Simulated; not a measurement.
Reactions of CH9NO2Si2, SMILES `CN([SiH2]O)[SiH2]O`.

Computed with an electronic-structure code on PBE0-D4/def2-TZVP structures; ΔE is electronic, products minus reactants. CCSD(T)/CBS adds triple-zeta CCSD(T) − MP2 to the extrapolated MP2 energy (def2 sets, frozen cores). This one scheme is used for every species. def2 core potentials past Kr. For Ga, Te outer-core shells are correlated without core-valence functions, which leaves a few kJ/mol of doubt a bond. Scalar relativity is left out up to krypton. One conformer a species, not always the lowest.

(1) Order these by ΔE at CCSD(T)/CBS, lowest first. (An estimate is asked.)
A. `CN([SiH2]O)[SiH2]O` + `[F][Ga]([SH])[SH]` → `CN([SiH2]O)[SiH2]F` + `[OH][Ga]([SH])[SH]`
B. `CN([SiH2]O)[SiH2]O` + `OBF` → `O[SiH2]OBF` + `CN[SiH2]O`
C. `CN([SiH2]O)[SiH2]O` + `FC[TeH]` → `O[SiH2]C(F)[TeH]` + `CN[SiH2]O`
D. `CN([SiH2]O)[SiH2]O` + `NC([SiH3])=S` → `NC(=S)[SiH2]O` + `CN([SiH3])[SiH2]O`
E. `CN([SiH2]O)[SiH2]O` + `N[SiH2]N` → `N[SiH2]N[SiH2]O` + `CN[SiH2]O`
F. `CN([SiH2]O)[SiH2]O` + `C=C[SiH](O)O` → `C=C[SiH](O)O[SiH2]O` + `CN[SiH2]O`

Largest T1 diagnostic: 0.018, for `NC([SiH3])=S`.

## Answers

(1) F (-59.2 kJ/mol), B (-36.1 kJ/mol), A (-26.8 kJ/mol), E (-6.4 kJ/mol), D (+2.6 kJ/mol), C (+73.5 kJ/mol).

Wall-clock times of runs on species here: PBE0-D4/def2-TZVP vibrational analysis (10 runs), 33 s to 2.9 min each. They ran on 2 to 4 threads of various AMD EPYC, Arm Neoverse and Intel Xeon processors (where recorded), plus one NVIDIA H100 GPU for one of the runs. Some shared hosts and GPUs; development build.
